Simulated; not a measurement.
Two structures of CH$_{4}$FGaS, closed shell, reached by relaxing down either side of one saddle point (PBE0-D4/def2-TZVP). Energies are electronic, without zero-point energy. Program: an electronic-structure code. Basis: def2-TZVPP and def2-QZVPP. Cores are frozen in the correlated methods. Filled d shells of the heavier atoms are correlated. The def2 sets are not built for correlating such inner shells, so the correlated values are less sure here. Extrapolation: Hartree–Fock as exp(−7.88 √X), correlation as X^−2.97. First:

```tsv
atom	x (Å)	y (Å)	z (Å)
Ga1	0.0088	-0.2037	-0.4986
F2	1.3386	-0.6834	-1.5513
S3	-1.9378	-0.5167	-1.4548
H4	-1.3668	-0.9915	-2.5753
C5	0.4200	0.4983	1.2674
H6	0.9967	-0.2401	1.8271
H7	1.0291	1.3984	1.1673
H8	-0.4887	0.7387	1.8183
```

Second:

Ga1  (-0.771, -0.048, -0.190)
F2  (0.797, -0.776, -1.838)
S3  (-2.137, -0.574, -1.616)
H4  (-0.093, -0.887, -2.196)
C5  (0.382, 0.495, 1.257)
H6  (0.995, -0.353, 1.565)
H7  (1.035, 1.298, 0.914)
H8  (-0.208, 0.845, 2.104)
(Å)

Problem. Which bonds change from the first to the second?

Solution. CH₄FGaS ([CH3][Ga]([F])[SH]) → CH₃GaS ([CH3][Ga][S]) + HF; bonds formed: F2–H4; bonds broken: Ga1–F2, S3–H4.

Problem. Give the saddle point's structure and its height above each. (Judge from chemistry; the value comes from the calculation.)

Solution. By the calculation: 31.73 kcal/mol above the first and 3.55 kcal/mol above the second (CCSD(T) at an estimated basis limit (MP2 extrapolated from triple and quadruple zeta, plus CCSD(T) − MP2 in triple zeta)).
```xyz
8
angstrom
Ga -0.5853 -0.0892 -0.2865
F 0.6997 -0.7542 -1.7462
S -2.0123 -0.6044 -1.7193
H -0.3434 -0.8663 -2.1490
C 0.4111 0.4962 1.2584
H 1.0398 -0.3232 1.6095
H 1.0509 1.3334 0.9752
H -0.2604 0.8077 2.0579
```

The T1 diagnostic stays at or below 0.015.

Labels in which every atom is bracketed show which atoms are joined, not bond orders.

For scale, one of the runs: CCSD(T)/def2-TZVPP, 208 basis functions (an equivalent command: `dft run in.yaml --threads 4`). The run took 64 s on 4 CPU threads (shared host), with 2.8 GiB of host memory at its peak.
